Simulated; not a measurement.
Born–Oppenheimer molecular dynamics of BF2H4N (8 atoms, charge 0, multiplicity 1). It starts at the highest image of a converged band. Of that band: The profile has 2 maxima (images 2, 4) with wells between them (image 3): this band takes more than one step, which may be the mechanism or a detour left from its start path. Neighbouring images differ by up to 1.4 eV, so the band resolves the path poorly. A vibrational analysis at the climbing image gives one clearly imaginary mode, 1322i cm⁻¹: a first-order saddle point.

Level of theory: RKS PBE-D4/def2-SVPD.

```yaml
ensemble: NVE (velocity Verlet)
time_step: 0.5 fs
steps_asked: 200
starting_velocities_drawn_for: 300 K
seed: 3012
```

Frames 5 fs apart, positions in Å, forces in eV/Å.

Velocities at 0 fs (Å/ps):

```
B 0.72 1.49 2.96
N 1.15 1.08 -2.17
H 3.37 4.04 -7.05
H 5.81 3.21 17.95
F 2.99 -1.30 -0.58
F -2.92 0.71 -1.46
H -28.16 -40.37 27.12
H -5.94 13.22 -1.15
```

```xyz
8
Properties=species:S:1:pos:R:3:forces:R:3 time_fs=0 energy_less_start_eV=0.000 T=300
B -0.032 0.255 0.242 -0.03 0.01 0.02
N -0.014 0.058 1.785 0.02 0.00 0.01
H -0.811 -0.415 2.215 0.00 0.00 0.00
H 0.879 -0.172 2.223 0.00 -0.01 0.00
F 1.174 0.054 -0.369 0.01 0.00 -0.01
F -1.161 -0.223 -0.366 0.00 0.00 -0.01
H -0.204 1.690 0.284 0.00 -0.01 -0.01
H -0.172 1.308 1.256 0.00 0.03 0.00
8
Properties=species:S:1:pos:R:3:forces:R:3 time_fs=5 energy_less_start_eV=0.149 T=109
B -0.029 0.259 0.256 -0.05 -0.70 -0.44
N -0.003 0.062 1.778 -0.19 -0.38 0.82
H -0.813 -0.410 2.192 0.07 0.03 -0.02
H 0.858 -0.151 2.279 0.16 -0.12 -0.10
F 1.188 0.049 -0.371 -0.61 0.35 0.26
F -1.174 -0.219 -0.373 0.50 -0.01 0.27
H -0.341 1.576 0.348 0.13 1.35 -0.95
H -0.203 1.344 1.269 -0.02 -0.51 0.16
8
Properties=species:S:1:pos:R:3:forces:R:3 time_fs=10 energy_less_start_eV=0.147 T=112
B -0.028 0.250 0.259 -0.29 0.33 -1.34
N 0.006 0.061 1.783 -0.01 0.08 0.37
H -0.812 -0.405 2.173 -0.17 -0.07 0.13
H 0.864 -0.150 2.310 -0.15 0.11 -0.36
F 1.194 0.047 -0.371 -0.79 0.30 0.40
F -1.181 -0.216 -0.376 0.70 -0.26 0.46
H -0.428 1.701 0.248 0.73 -0.57 0.54
H -0.241 1.284 1.301 -0.02 0.08 -0.20
8
Properties=species:S:1:pos:R:3:forces:R:3 time_fs=15 energy_less_start_eV=0.117 T=150
B -0.032 0.248 0.236 -0.14 0.74 -0.66
N 0.010 0.061 1.794 -1.31 0.18 -0.55
H -0.825 -0.407 2.174 0.34 0.02 0.06
H 0.874 -0.137 2.284 0.34 0.00 0.11
F 1.191 0.049 -0.365 -0.47 0.12 0.15
F -1.180 -0.216 -0.374 0.42 -0.39 0.24
H -0.363 1.728 0.241 0.46 -0.92 0.46
H -0.277 1.234 1.301 0.36 0.25 0.20
8
Properties=species:S:1:pos:R:3:forces:R:3 time_fs=20 energy_less_start_eV=-0.019 T=326
B -0.039 0.262 0.200 0.11 0.88 0.44
N -0.002 0.064 1.797 0.22 0.47 -0.17
H -0.794 -0.422 2.204 -0.15 -0.27 0.30
H 0.913 -0.113 2.250 -0.57 0.08 -0.22
F 1.183 0.052 -0.358 0.36 -0.40 -0.36
F -1.174 -0.221 -0.369 -0.23 -0.56 -0.20
H -0.195 1.578 0.315 -0.15 0.65 -0.79
H -0.232 1.214 1.356 0.42 -0.84 1.02
8
Properties=species:S:1:pos:R:3:forces:R:3 time_fs=25 energy_less_start_eV=-0.499 T=943
B -0.044 0.296 0.168 0.07 1.89 -0.40
N -0.017 0.072 1.797 -0.11 -2.50 0.46
H -0.760 -0.463 2.277 0.17 0.46 -0.22
H 0.895 -0.087 2.199 0.65 -0.41 0.21
F 1.179 0.050 -0.355 1.17 -1.41 -0.61
F -1.171 -0.233 -0.367 -0.52 -0.85 -0.28
H -0.059 1.545 0.240 -0.57 0.56 -0.47
H -0.115 1.050 1.653 -0.86 2.27 1.30
8
Properties=species:S:1:pos:R:3:forces:R:3 time_fs=30 energy_less_start_eV=-0.921 T=1488
B -0.048 0.371 0.132 -0.30 1.99 -0.08
N -0.028 0.062 1.802 1.14 3.98 1.86
H -0.725 -0.462 2.331 -0.26 -0.61 -0.17
H 0.940 -0.149 2.155 -0.75 -0.37 -0.42
F 1.188 0.031 -0.360 0.57 -1.22 -0.10
F -1.173 -0.255 -0.368 0.08 -0.42 -0.01
H -0.050 1.635 0.057 -0.58 -0.36 0.26
H -0.133 1.124 2.231 0.08 -2.97 -1.34
8
Properties=species:S:1:pos:R:3:forces:R:3 time_fs=35 energy_less_start_eV=-1.123 T=1744
B -0.058 0.484 0.092 -0.30 -1.05 -0.53
N -0.028 0.096 1.836 -0.52 -0.58 1.04
H -0.709 -0.557 2.300 0.24 -0.34 -1.39
H 0.894 -0.303 2.045 0.26 -0.15 -0.17
F 1.203 -0.002 -0.365 -0.94 0.07 0.64
F -1.174 -0.281 -0.368 0.98 0.47 0.44
H -0.169 1.676 -0.075 -0.10 0.29 0.34
H -0.156 0.799 2.566 0.39 1.28 -0.37
8
Properties=species:S:1:pos:R:3:forces:R:3 time_fs=40 energy_less_start_eV=-0.807 T=1340
B -0.074 0.577 0.042 -0.06 -2.37 -0.47
N -0.029 0.124 1.883 0.27 -1.35 1.15
H -0.665 -0.711 1.986 -0.27 1.03 -0.28
H 0.848 -0.459 1.884 -0.06 1.06 0.14
F 1.207 -0.035 -0.362 -1.89 1.25 0.82
F -1.163 -0.303 -0.363 1.37 1.13 0.62
H -0.314 1.759 -0.130 0.39 -0.12 0.20
H -0.098 0.639 2.845 0.25 -0.64 -2.17
8
Properties=species:S:1:pos:R:3:forces:R:3 time_fs=45 energy_less_start_eV=-0.500 T=941
B -0.091 0.620 -0.019 0.46 -2.16 -0.18
N -0.027 0.122 1.933 0.21 -2.01 -3.88
H -0.675 -0.654 1.622 -0.36 1.04 1.49
H 0.829 -0.414 1.759 0.73 0.40 0.42
F 1.188 -0.052 -0.350 -1.96 1.70 0.55
F -1.135 -0.310 -0.351 0.97 1.19 0.41
H -0.370 1.816 -0.140 0.56 -0.56 0.02
H -0.016 0.512 2.847 -0.61 0.39 1.16
8
Properties=species:S:1:pos:R:3:forces:R:3 time_fs=50 energy_less_start_eV=-0.474 T=911
B -0.098 0.613 -0.083 1.25 -1.97 0.14
N -0.017 0.095 1.933 1.15 1.63 1.65
H -0.795 -0.417 1.542 -0.32 -1.00 0.79
H 0.925 -0.266 1.723 -0.59 -0.44 0.23
F 1.145 -0.049 -0.331 -1.00 1.38 0.04
F -1.096 -0.303 -0.334 -0.29 0.54 -0.16
H -0.306 1.778 -0.145 0.16 0.45 -0.17
H -0.057 0.412 2.977 -0.36 -0.59 -2.52
8
Properties=species:S:1:pos:R:3:forces:R:3 time_fs=55 energy_less_start_eV=-0.308 T=695
B -0.079 0.571 -0.144 0.32 1.55 0.74
N 0.001 0.083 1.934 -1.53 0.53 -1.43
H -0.903 -0.349 1.666 1.38 -0.86 -0.26
H 0.941 -0.227 1.738 -0.13 -1.08 0.00
F 1.092 -0.029 -0.312 1.85 -0.16 -0.64
F -1.061 -0.290 -0.319 -2.07 -0.69 -0.73
H -0.197 1.789 -0.187 -0.07 -0.43 -0.14
H -0.166 0.300 2.867 0.24 1.14 2.46
```

Of the whole run (100 fs, mean temperature of the second half 919 K): The conserved energy stayed within 0.42 meV per atom of its start (net change -0.023 meV per atom), so the integration is sound. The kinetic energy rose, since the run started high on the potential surface and went downhill. A run of 0.1 ps of so small a system gives no equilibrium averages. The orbitals stay closed-shell, which can raise the energy where a bond breaks towards radicals; this wasn't checked here.

Time of the run: 2.7 min on 4 threads of Arm Neoverse V1 (shared host), peak memory 0.14 GiB.
